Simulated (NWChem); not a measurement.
```csv
,SMILES,formula,geometry optimised at
A,[F][Ba][Cl],BaClF,PBE0/def2-SVP
B,[Cl][GaH2],GaH2Cl,B3LYP/6-31G* (spherical d)
C,[SH][HfH3],HfH4S,PBE0/def2-SVP
D,[OH][Ag]<-[OH2],AgH3O2,PBE0/def2-SVP
```

Question: Rank by lowest singlet excitation energy, lowest first, as NWChem gives it at PBE/def2-SVP, TDA; def2 core potentials past Kr. Flexible species stand in one conformer each, which need not be the lowest.

Answer: D (2.65 eV), A (3.48 eV), C (3.83 eV), B (4.48 eV)
